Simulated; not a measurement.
Eu(SMe)3 (C₃H₉EuS₃). Charge 0, multiplicity 7. Geometry PBE0-D4/def2-SVP.

Cartesian coordinates in Å:
```
Eu -0.055 0.705 1.331
S -1.842 1.954 -0.292
C -1.563 0.499 -1.349
H -0.601 -0.027 -1.146
H -1.528 0.800 -2.405
H -2.377 -0.230 -1.219
S -1.281 -1.218 2.753
C -0.205 -2.360 1.828
H 0.403 -1.880 1.028
H -0.811 -3.142 1.348
H 0.511 -2.847 2.508
S 2.147 0.064 -0.088
C 1.854 1.652 -0.926
H 0.862 2.115 -0.694
H 1.860 1.524 -2.018
H 2.624 2.392 -0.657
```

In the def2 sets Eu takes a core potential; there is no spin–orbit coupling. With an open 4f shell the SCF may have ended on a state above the lowest. At PBE-D4/def2-TZVP, r2SCAN-D4/def2-TZVP, B97M-V/def2-TZVP, PBE0-D4/def2-SVP the charge 0 septet is spin-contaminated (final ⟨S²⟩ up to 12.69, 12.00 for a pure state). No other spin state of charge 0 was run. The geometry of the septet was relaxed on an unsound state (⟨S²⟩ 12.69, where a pure state has 12.00).

(1) Estimate the α-spin orbital energies around the gap (eV) with HF/def2-TZVP, PBE-D4/def2-TZVP, r2SCAN-D4/def2-TZVP, B97M-V/def2-TZVP, PBE0-D4/def2-SVP.

Results:

(1) 
```json
{"orbital": "HOMO−13", "HF/def2-TZVP": "-16.15", "PBE-D4/def2-TZVP": "-8.75", "r2SCAN-D4/def2-TZVP": "-9.07", "B97M-V/def2-TZVP": "-9.14", "PBE0-D4/def2-SVP": "-9.99"}
{"orbital": "HOMO−12", "HF/def2-TZVP": "-16.01", "PBE-D4/def2-TZVP": "-8.64", "r2SCAN-D4/def2-TZVP": "-8.96", "B97M-V/def2-TZVP": "-9.02", "PBE0-D4/def2-SVP": "-9.84"}
{"orbital": "HOMO−11", "HF/def2-TZVP": "-15.97", "PBE-D4/def2-TZVP": "-6.27", "r2SCAN-D4/def2-TZVP": "-6.80", "B97M-V/def2-TZVP": "-7.26", "PBE0-D4/def2-SVP": "-8.56"}
{"orbital": "HOMO−10", "HF/def2-TZVP": "-15.87", "PBE-D4/def2-TZVP": "-6.11", "r2SCAN-D4/def2-TZVP": "-6.49", "B97M-V/def2-TZVP": "-6.69", "PBE0-D4/def2-SVP": "-8.36"}
{"orbital": "HOMO−9", "HF/def2-TZVP": "-15.60", "PBE-D4/def2-TZVP": "-5.95", "r2SCAN-D4/def2-TZVP": "-6.34", "B97M-V/def2-TZVP": "-6.53", "PBE0-D4/def2-SVP": "-8.27"}
{"orbital": "HOMO−8", "HF/def2-TZVP": "-13.11", "PBE-D4/def2-TZVP": "-5.69", "r2SCAN-D4/def2-TZVP": "-6.29", "B97M-V/def2-TZVP": "-6.44", "PBE0-D4/def2-SVP": "-8.21"}
{"orbital": "HOMO−7", "HF/def2-TZVP": "-12.96", "PBE-D4/def2-TZVP": "-5.65", "r2SCAN-D4/def2-TZVP": "-6.20", "B97M-V/def2-TZVP": "-6.34", "PBE0-D4/def2-SVP": "-8.19"}
{"orbital": "HOMO−6", "HF/def2-TZVP": "-12.84", "PBE-D4/def2-TZVP": "-5.56", "r2SCAN-D4/def2-TZVP": "-6.12", "B97M-V/def2-TZVP": "-6.33", "PBE0-D4/def2-SVP": "-8.17"}
{"orbital": "HOMO−5", "HF/def2-TZVP": "-10.27", "PBE-D4/def2-TZVP": "-5.53", "r2SCAN-D4/def2-TZVP": "-5.97", "B97M-V/def2-TZVP": "-6.17", "PBE0-D4/def2-SVP": "-7.26"}
{"orbital": "HOMO−4", "HF/def2-TZVP": "-10.11", "PBE-D4/def2-TZVP": "-5.45", "r2SCAN-D4/def2-TZVP": "-5.87", "B97M-V/def2-TZVP": "-6.02", "PBE0-D4/def2-SVP": "-6.87"}
{"orbital": "HOMO−3", "HF/def2-TZVP": "-9.83", "PBE-D4/def2-TZVP": "-5.43", "r2SCAN-D4/def2-TZVP": "-5.73", "B97M-V/def2-TZVP": "-5.90", "PBE0-D4/def2-SVP": "-6.83"}
{"orbital": "HOMO−2", "HF/def2-TZVP": "-9.31", "PBE-D4/def2-TZVP": "-5.30", "r2SCAN-D4/def2-TZVP": "-5.62", "B97M-V/def2-TZVP": "-5.70", "PBE0-D4/def2-SVP": "-6.49"}
{"orbital": "HOMO−1", "HF/def2-TZVP": "-9.07", "PBE-D4/def2-TZVP": "-5.21", "r2SCAN-D4/def2-TZVP": "-5.49", "B97M-V/def2-TZVP": "-5.60", "PBE0-D4/def2-SVP": "-6.13"}
{"orbital": "HOMO", "HF/def2-TZVP": "-8.77", "PBE-D4/def2-TZVP": "-5.11", "r2SCAN-D4/def2-TZVP": "-5.39", "B97M-V/def2-TZVP": "-5.47", "PBE0-D4/def2-SVP": "-6.08"}
{"orbital": "LUMO", "HF/def2-TZVP": "-0.40", "PBE-D4/def2-TZVP": "-4.96", "r2SCAN-D4/def2-TZVP": "-5.06", "B97M-V/def2-TZVP": "-5.15", "PBE0-D4/def2-SVP": "-4.62"}
{"orbital": "LUMO+1", "HF/def2-TZVP": "0.98", "PBE-D4/def2-TZVP": "-2.31", "r2SCAN-D4/def2-TZVP": "-2.08", "B97M-V/def2-TZVP": "-2.45", "PBE0-D4/def2-SVP": "-1.48"}
{"orbital": "LUMO+2", "HF/def2-TZVP": "1.22", "PBE-D4/def2-TZVP": "-1.47", "r2SCAN-D4/def2-TZVP": "-1.39", "B97M-V/def2-TZVP": "-1.65", "PBE0-D4/def2-SVP": "-0.37"}
{"orbital": "LUMO+3", "HF/def2-TZVP": "1.98", "PBE-D4/def2-TZVP": "-1.33", "r2SCAN-D4/def2-TZVP": "-1.28", "B97M-V/def2-TZVP": "-1.50", "PBE0-D4/def2-SVP": "-0.11"}
{"orbital": "LUMO+4", "HF/def2-TZVP": "2.05", "PBE-D4/def2-TZVP": "-0.92", "r2SCAN-D4/def2-TZVP": "-0.81", "B97M-V/def2-TZVP": "-0.99", "PBE0-D4/def2-SVP": "0.36"}
{"orbital": "LUMO+5", "HF/def2-TZVP": "2.30", "PBE-D4/def2-TZVP": "-0.45", "r2SCAN-D4/def2-TZVP": "-0.29", "B97M-V/def2-TZVP": "-0.50", "PBE0-D4/def2-SVP": "0.58"}
{"orbital": "β HOMO", "HF/def2-TZVP": "-8.86", "PBE-D4/def2-TZVP": "-5.35", "r2SCAN-D4/def2-TZVP": "-5.59", "B97M-V/def2-TZVP": "-5.62", "PBE0-D4/def2-SVP": "-6.33"}
{"orbital": "β LUMO", "HF/def2-TZVP": "-0.24", "PBE-D4/def2-TZVP": "-1.97", "r2SCAN-D4/def2-TZVP": "-1.51", "B97M-V/def2-TZVP": "-1.92", "PBE0-D4/def2-SVP": "-1.25"}
```

Run times: 5 timed runs behind this (inputs of 16 atoms) took 22 s to 5.1 min of wall time each (median 59 s), on 4 threads of Arm Neoverse V2. Of these: PBE-D4/def2-TZVP single point, 22 s; PBE0-D4/def2-SVP single point, 26 s; r2SCAN-D4/def2-TZVP single point, 59 s; B97M-V/def2-TZVP single point, 4 min. Launch command: `dft run in.yaml --threads 4 --pin off --events-out ev --progress --plain --max-ram 6963MiB`. This isn't a like-for-like benchmark. The hosts were shared, so the times are rough. The program was a development build.
